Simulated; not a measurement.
Results of a calculation; reference values are marked as such.
Problem. Species: neutral copernicium. Configuration: [Rn] 5f14 6d9 7s2 7d1 (a chosen configuration; the ground configuration is not known). Level of theory: Dirac Kohn-Sham, BLYP, spin-unpolarised, spherical densities, finite nucleus; open shells fill j = l - 1/2 first; Fermi nuclear charge, rms radius 6.07 fm (estimated from 0.836 A^(1/3) + 0.57 fm) (a radial shooting solver on a logarithmic mesh with Libxc functionals). Some entries of the table are withheld. Estimate them.

orbital,occ.,eigenvalue (eV),<r^2> (bohr^2),r(max) (bohr)
1s1/2,2,-191355.9,0.0001410,0.005281
2s1/2,2,-38873.91,0.002001,0.03464
2p1/2,2,-37915.07,0.001285,0.02255
2p3/2,4,-27072.26,0.002433,0.03457
3s1/2,2,-10410.20,0.01324,0.09978
3p1/2,2,(1),0.01153,0.09064
3p3/2,4,(2),0.01750,0.1139
3d3/2,4,-6546.480,0.01280,0.08609
3d5/2,6,-6098.715,0.01432,0.09178
4s1/2,2,-2970.511,0.05958,0.2211
4p1/2,2,-2733.649,0.05769,(3)
4p3/2,4,-1987.986,0.08176,(4)
4d3/2,4,-1616.791,(5),0.2438
4d5/2,6,-1496.338,(6),0.2547
4f5/2,6,-1009.142,0.07232,0.2082
4f7/2,8,-973.7307,0.07532,0.2128
5s1/2,2,-770.4608,0.2307,0.4406
5p1/2,2,-664.2842,0.2390,0.4443
5p3/2,4,-451.0406,0.3355,0.5244
5d3/2,4,-295.7371,0.3790,0.5420
5d5/2,6,-265.5576,0.4132,0.5646
6s1/2,2,-142.2696,0.9642,0.8749
6p1/2,2,-104.1125,1.103,0.9181
5f5/2,6,-82.8376,0.5748,0.6082
5f7/2,8,-76.5181,0.6033,0.6207
6p3/2,4,-60.0848,1.688,1.113
6d3/2,4,-17.2127,3.011,1.337
7s1/2,2,-15.1832,6.146,2.028
6d5/2,5,-13.8200,3.528,1.421
7p1/2,0,-7.6237,(7),2.392
7p3/2,0,-4.1267,(8),3.205
7d3/2,1,-0.5683,119.0,8.550
7d5/2,0,-0.5369,128.0,8.871

Solution. 
(1) 3p1/2 eigenvalue (eV): -9930.235
(2) 3p3/2 eigenvalue (eV): -7310.464
(3) 4p1/2 r(max) (bohr): 0.2152
(4) 4p3/2 r(max) (bohr): 0.2578
(5) 4d3/2 <r^2> (bohr^2): 0.07760
(6) 4d5/2 <r^2> (bohr^2): 0.08444
(7) 7p1/2 <r^2> (bohr^2): 9.526
(8) 7p3/2 <r^2> (bohr^2): 17.74

Timing: the run behind this needed 0.36 s of wall time on one thread (processor not recorded).
